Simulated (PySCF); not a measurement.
Electric field gradients of 2-Bromofurane, C₄H₃BrO

Molfile (atoms numbered from 1):
```
C4H3BrO
     RDKit          3D

  9  9  0  0  0  0  0  0  0  0999 V2000
    2.8211   -0.1196    0.9704 Br  0  0  0  0  0  0  0  0  0  0  0  0
    1.0700   -0.0718    0.3740 C   0  0  0  0  0  0  0  0  0  0  0  0
    0.3446    0.9157   -0.2254 C   0  0  0  0  0  0  0  0  0  0  0  0
   -0.9491    0.3461   -0.4467 C   0  0  0  0  0  0  0  0  0  0  0  0
   -0.8928   -0.9264    0.0352 C   0  0  0  0  0  0  0  0  0  0  0  0
    0.3375   -1.1850    0.5360 O   0  0  0  0  0  0  0  0  0  0  0  0
    0.6926    1.9146   -0.4739 H   0  0  0  0  0  0  0  0  0  0  0  0
   -1.8094    0.8277   -0.9066 H   0  0  0  0  0  0  0  0  0  0  0  0
   -1.6106   -1.7398    0.0933 H   0  0  0  0  0  0  0  0  0  0  0  0
  1  2  1  0
  2  3  2  0
  3  4  1  0
  4  5  2  0
  5  6  1  0
  6  2  1  0
  3  7  1  0
  4  8  1  0
  5  9  1  0
M  END
```

Calculated values (PySCF 2.14 with density-fitted X2C routines): field gradients with picture change, B3LYP/pcJ-1 (dyall-v2z on Br), 2c X2C, spin–orbit coupling included (SNSO), isolated molecule, Gaussian nuclear model, structure from PBE0-D3(BJ)/def2-SVP.

Quadrupole moments (barn): 79Br 0.313, 17O -0.02558. With this set bromine couplings come out about 5 to 10 % above microwave values.

**Question.** Give Vzz, the asymmetry η and eQq/h.

**Answer.** 
| nucleus | atoms | Vzz (au) | η | eQq/h (MHz) |
| --- | --- | --- | --- | --- |
| 79Br | Br1 | 8.760 | 0.03 | 644.3 |
| 17O | O6 | 1.488 | 0.06 | -8.94 |

**Question.** Where would the pure NQR of 79Br at Br1 lie?

**Answer.** I = 3/2: ν = ½|eQq/h|(1 + η²/3)^½ = 322 MHz, an estimate for the free molecule; solids mostly lie some per cent lower.

**Question.** What do the heavy atoms' gradients become without picture change?

**Answer.** 
| atoms | with picture change | without |
| --- | --- | --- |
| Br1 | 8.760 | 9.056 |

Vzz in au. Without picture change the untransformed operator acts on decoupled orbitals, whose amplitude near the nucleus is too large.

Timing: the B3LYP/pcJ-1 Br:dyall-v2z NMR shielding run behind this (9 atoms in its input) needed 2 min of wall time on one thread of Arm Neoverse V2, with a peak memory of 1.4 GiB. The host was shared, so the time is rough.
